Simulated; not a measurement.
Calculated with an electronic-structure code (gas phase, PBE0-D4/def2-TZVP geometries, no zero-point term in ΔE). CBS: MP2 limit from def2 TZ/QZ plus the TZ coupled-cluster correction, frozen cores. DFT in def2-TZVPP. B3LYP here is the variant with VWN-RPA as its local correlation; programs differ in this. For Ga, Ge outer-core shells are correlated without core-valence functions, which leaves a few kJ/mol of doubt a bond. Scalar relativity is left out up to krypton. Each species was taken in one conformer, which may not be the lowest.

Consider the ligand exchange at the Si–C bond: `[SiH3][C]1=[CH][GeH2]1` + `[OH][Ga]([Cl])[Cl]` → `[SiH3][O][Ga]([Cl])[Cl]` + `[CH]1=[CH][GeH2]1`.

`[SiH3][C]1=[CH][GeH2]1`:

Cartesian coordinates in Å:
```
Si -1.672 0.081 -0.621
C 0.076 -0.131 -0.078
C 1.147 -0.887 -0.270
Ge 1.567 0.445 1.018
H -2.061 -0.938 -1.633
H -2.563 -0.038 0.563
H -1.835 1.438 -1.204
H 1.400 -1.745 -0.885
H 1.580 0.092 2.504
H 2.362 1.683 0.605
```

`[OH][Ga]([Cl])[Cl]`:

Cartesian coordinates in Å:
```
O 0.009 1.307 0.540
Ga -0.075 -0.234 -0.316
Cl -0.738 -0.249 -2.318
Cl 0.483 -2.040 0.650
H 0.321 1.216 1.444
```

`[SiH3][O][Ga]([Cl])[Cl]`:

```xyz
8

Si   -0.882    0.993    0.599
O     0.125    0.374   -0.539
Ga    1.066   -1.075   -0.835
Cl    1.062   -2.660    0.566
Cl    2.197   -1.201   -2.611
H    -0.798    0.216    1.865
H    -2.279    0.952    0.096
H    -0.490    2.401    0.860
```

`[CH]1=[CH][GeH2]1`:

Cartesian coordinates in Å:
```
C 0.991 -0.220 -0.182
C -0.099 -0.871 -0.543
Ge -0.563 0.689 0.458
H 2.063 -0.331 -0.299
H -0.345 -1.770 -1.097
H -0.975 0.565 1.926
H -1.072 1.939 -0.262
```

Is it downhill or uphill in electronic energy at CCSD(T)/CBS, and by how much? (Best estimate.)

Computed: Downhill: ΔE = -0.75 eV.

What do these levels give: PBE-D4, B3LYP-D4, PBE0, B3LYP, MP2/CBS(def2), CCSD/CBS(def2)? (Estimate.)

The program gave: PBE-D4 -0.59, B3LYP-D4 -0.76, PBE0 -0.67, B3LYP -0.76, MP2/CBS(def2) -0.73, CCSD/CBS(def2) -0.79 eV.

Largest T1 diagnostic among the species: 0.013.

From PBE to PBE0 (25 % exact exchange), in def2-TZVPP and without D4, ΔE moves by −0.08 eV. In def2-TZVPP, CCSD(T) changes the Hartree–Fock value by +0.22 eV (the triples alone add +0.04 eV) and MP2 changes it by +0.24 eV.

Wall-clock times of runs on species here (5 to 10 atoms): PBE-D4/def2-TZVPP single point (4 runs), 1.8 to 4.5 s each; PBE0-D4/def2-TZVPP single point (4 runs), 2.2 to 6 s each; B3LYP-D4/def2-TZVPP single point (4 runs), 2.8 to 9.5 s each; PBE0-D4/def2-TZVP relaxation (4 runs), 13 to 51 s each; CCSD(T)/def2-TZVPP single point (4 runs), 19 s to 3.6 min each; PBE0-D4/def2-TZVP vibrational analysis (3 runs), 72 s to 2.8 min each. They ran on 2 to 4 threads of Arm Neoverse V1 or Intel Xeon 6975P-C (where recorded). Some hosts were shared, and the program was a development build.
